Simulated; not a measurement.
Values are calculated unless marked as measured or tabulated.
All-electron atom: the polonium ion Po+ in [Hg] 6p3 (the NIST ground configuration). Level of theory: Dirac Kohn-Sham, PBE, spin-unpolarised, spherical densities, finite nucleus; open shells fill j = l - 1/2 first; Fermi nuclear charge, rms radius 5.5628 fm (a radial shooting solver on a logarithmic mesh with Libxc functionals).

Unscreened Slater integrals over Kohn-Sham orbitals (eV). Large and small components are both included.

integral          value
F0(6p3/2,6p3/2)  8.9569
F2(6p3/2,6p3/2)  4.8378
F0(6p3/2,6p1/2)  9.4708
G2(6p3/2,6p1/2)  4.9381
F0(6p3/2,6s1/2)  10.107
G1(6p3/2,6s1/2)  5.8581
F0(6p3/2,5d5/2)  11.133
F2(6p3/2,5d5/2)  3.3315
G1(6p3/2,5d5/2)  1.1567
G3(6p3/2,5d5/2)  1.0102
F0(6p1/2,6p1/2)  10.119
F0(6p1/2,6s1/2)  10.950
G1(6p1/2,6s1/2)  7.2752
F0(6p1/2,5d5/2)  12.390
G3(6p1/2,5d5/2)  1.5640
F0(6s1/2,6s1/2)  12.087
F0(6s1/2,5d5/2)  14.314
G2(6s1/2,5d5/2)  2.9537
F0(5d5/2,5d5/2)  20.600
F2(5d5/2,5d5/2)  10.804
F4(5d5/2,5d5/2)  7.2437

Timing: the calculation behind this took 0.19 s on one thread (processor not recorded).
